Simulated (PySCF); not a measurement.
C3H8In, charge -1, singlet, geometry from GFN2-xTB of the parent state (such geometries of metal compounds can be far from the true shape) (a state made from the parent by changing its charge) (core potentials on In) (in this run its highest filled SCF level lies above zero, so its values depend strongly on the basis, on diffuse functions most of all); PySCF with M062X/def2-SV(P).

Input for PySCF:
```python
from pyscf import gto, scf, dft

mol = gto.M(
    atom='''
In    0.180383    0.451338    0.200769
C    -1.561851    1.146072    1.674964
H    -1.894097    0.254443    2.206083
H    -2.386511    1.537348    1.079984
H    -1.243701    1.899721    2.392665
C    -0.155828   -1.704880   -0.895024
C     0.835226   -2.012747   -1.996975
H    -1.178863   -1.649088   -1.274179
H    -0.111466   -2.444806   -0.092684
H     1.853456   -2.044741   -1.606074
H     0.790707   -1.255953   -2.782148
H     0.626431   -2.983154   -2.459134
''',
    basis='def2-sv(p)',
    ecp={'In': 'def2-sv(p)'},
    charge=-1,
    spin=0,
    verbose=4,
)

mf = dft.RKS(mol)
mf.xc = 'm062x'
mf.kernel()
```

It wrote (shortened):

```
PySCF version 2.14.0

[INPUT] verbose = 4
[INPUT] num. atoms = 12
[INPUT] num. electrons = 48
[INPUT] charge = -1
[INPUT] spin (= nelec alpha-beta = 2S) = 0
[INPUT] symmetry False subgroup None
[INPUT] Mole.unit = angstrom
[INPUT] Symbol           X                Y                Z      unit          X                Y                Z       unit  Magmom
[...]
nuclear repulsion = 166.016953182022
number of shells = 44
number of NR pGTOs = 165
number of NR cGTOs = 84
basis = def2-sv(p)
ecp = {'In': 'def2-sv(p)'}

******** <class 'pyscf.dft.rks.RKS'> ********
method = RKS
initial guess = minao
damping factor = 0
level_shift factor = 0
DIIS = <class 'pyscf.scf.diis.CDIIS'>
diis_start_cycle = 1
diis_space = 8
diis_damp = 0
SCF conv_tol = 1e-09
SCF conv_tol_grad = None
SCF max_cycles = 50
direct_scf = True
direct_scf_tol = 1e-13
XC library pyscf.dft.libxc version 7.1.2
    S. Lehtola, C. Steigemann, M. J. T. Oliveira, and M. A. L. Marques,  SoftwareX 7, 1–5 (2018)
XC functionals = m062x
    Y. Zhao and D. G. Truhlar,  Theor. Chem. Acc. 120, 215 (2008)
    Y. Zhao and D. G. Truhlar,  Theor. Chem. Acc. 120, 215 (2008)
radial grids:
    Treutler-Ahlrichs [JCP 102, 346 (1995); DOI:10.1063/1.469408] (M4) radial grids

becke partition: Becke, JCP 88, 2547 (1988); DOI:10.1063/1.454033
pruning grids: <function nwchem_prune>
grids dens level: 3
symmetrized grids: False
atomic radii adjust function: <function treutler_atomic_radii_adjust>
small_rho_cutoff = 0
Set gradient conv threshold to 3.16228e-05
Initial guess from minao.
tot grids = 142696
init E= -287.76530938996
[...]
cycle= 1 E= -308.063627988425  delta_E= -20.3  |g|= 1.75  |ddm|= 12.5
[...]
cycle= 2 E= -308.226150810989  delta_E= -0.163  |g|= 1.76  |ddm|= 11.9
[...]
cycle= 3 E= -308.978186210922  delta_E= -0.752  |g|= 0.133  |ddm|= 9.95
[...]
cycle= 4 E= -308.982604416938  delta_E= -0.00442  |g|= 0.123  |ddm|= 0.583
[...]
cycle= 5 E= -308.987002880452  delta_E= -0.0044  |g|= 0.0158  |ddm|= 0.178
[...]
cycle= 6 E= -308.987119133873  delta_E= -0.000116  |g|= 0.00862  |ddm|= 0.0786
[...]
cycle= 7 E= -308.987147017901  delta_E= -2.79e-05  |g|= 0.00202  |ddm|= 0.0329
[...]
cycle= 8 E= -308.987150024512  delta_E= -3.01e-06  |g|= 0.000544  |ddm|= 0.0127
[...]
cycle= 9 E= -308.987150236927  delta_E= -2.12e-07  |g|= 0.000225  |ddm|= 0.0033
[...]
cycle= 10 E= -308.987150262894  delta_E= -2.6e-08  |g|= 9.82e-05  |ddm|= 0.000716
[...]
cycle= 11 E= -308.987150269494  delta_E= -6.6e-09  |g|= 2.13e-05  |ddm|= 0.00039
[...]
cycle= 12 E= -308.987150270598  delta_E= -1.1e-09  |g|= 9.16e-06  |ddm|= 0.000169
[...]
cycle= 13 E= -308.987150270855  delta_E= -2.57e-10  |g|= 3.17e-06  |ddm|= 8.61e-05
[...]
Extra cycle  E= -308.987150270877  delta_E= -2.14e-11  |g|= 2.21e-06  |ddm|= 2.02e-05
converged SCF energy = -308.987150270877
```
